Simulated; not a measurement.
Reactions of CH$_{3}$BS$_{2}$ (`S=CBS`).

Computed with an electronic-structure code on PBE0-D4/def2-TZVP structures; ΔE is electronic, products minus reactants. CCSD(T)/CBS adds triple-zeta CCSD(T) − MP2 to the extrapolated MP2 energy (def2 sets, frozen cores). This one scheme is used for every species. DFT in def2-TZVPP. One conformer a species, not always the lowest. Close contacts that the SMILES don't draw, and that count in the energies: S···B 2.18 Å in `[SiH3][SiH2]BC=S`.

```csv
reaction,HF/CBS(def2) (kJ/mol),MP2/CBS(def2) (kJ/mol),ωB97M-V (kJ/mol)
`S=CBS` + `[SiH3][SiH3]` → `[SiH3][SiH2]BC=S` + H₂S,110,86,84
`S=CBS` + CH₃NH₂ → `CNBC=S` + H₂S,-68,-51,-59
`S=CBS` + PH₃ → `PBS` + `C=S`,-11,-1,-1
`S=CBS` + `C[SiH2]N` → `C[SiH2]NC=S` + `BS`,-35,-21,-28
`S=CBS` + H₂O → `OBC=S` + H₂S,-77,-34,-50
`S=CBS` + `[OH][AlH][Cl]` → `SB[O][AlH][Cl]` + `C=S`,-140,-98,-106
`S=CBS` + `[AlH2][SH]` → `[AlH2][S]BS` + `C=S`,-44,-42,-39
`S=CBS` + `CNB(C)C` → `CNBS` + `CB(C)C=S`,-10,11,7
`S=CBS` + `CNBS` → `SBS` + `CNBC=S`,-14,-5,-8
`S=CBS` + `CCO` → `CCOBS` + `C=S`,-136,-106,-113
```

Q: Give the CCSD(T)/CBS values in the same order. (Best estimate.)

A: Computed: 85, -54, -2, -18, -41, -102, -40, 12, -6, -109 kJ/mol.

Largest T1 diagnostic: 0.020, for `[SiH3][SiH2]BC=S`.

Wall times of runs on species here (3 to 15 atoms): PBE0-D4/def2-TZVPP single point (24 runs), 0.2 to 8.5 s each; PBE0-D4/def2-TZVP vibrational analysis (18 runs), 0.8 s to 3.6 min each. They ran on 2 to 4 threads of various AMD EPYC, Arm Neoverse and Intel Xeon processors (where recorded). Some hosts were shared with other jobs. The program was a development build.
